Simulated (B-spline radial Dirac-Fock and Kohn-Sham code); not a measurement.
**Fr⁴⁹⁺: eigenvalues, ΔSCF and the reference**

System: francium as Fr⁴⁹⁺ in the configuration [Kr] 4d2.

The density-functional columns are spherical, spin-unpolarised Dirac-Kohn-Sham results without Breit or QED terms: −ε is minus the orbital energy of the initial state and ΔSCF the difference of two total energies. The reference in the last column comes from relaxed Dirac-Fock hole states (ΔSCF) with Breit and QED corrections and a finite nucleus. All numbers are from a radial atomic solver, in eV; a selection of levels is shown. The Kohn-Sham columns are given as differences from the reference. For the 1s level of heavy atoms much of the gap between ΔSCF and the reference is the Breit and QED part, -608.3 eV here; for other levels the error of the functional can be larger.

| level | LDA −ε − DF | LDA ΔSCF − DF | Dirac-Fock |
| --- | --- | --- | --- |
| 1s | -139.6 | +599.7 | 103678.6 |
| 2s | -210.4 | -42.6 | 21187.6 |
| 2p1/2 | -146.3 | +62.6 | 20451.8 |
| 2p3/2 | -176.2 | -2.2 | 17572.9 |
| 3s | -128.6 | -59.5 | 7105.6 |
| 3p1/2 | -105.2 | -31.9 | 6782.0 |
| 3p3/2 | -103.5 | -37.0 | 6100.8 |
| 3d3/2 | -74.6 | +2.0 | 5592.3 |
| 3d5/2 | -77.0 | -2.7 | 5451.7 |
| 4s | -51.0 | -15.0 | 3286.6 |
| 4p1/2 | -31.2 | +5.4 | 3134.0 |
| 4p3/2 | -33.6 | +0.5 | 2914.4 |
| 4d | -30.5 | +4.5 | 2676.3 |

Values without a named source are computed, but for edge energies of neutral atoms, which are taken from tables.
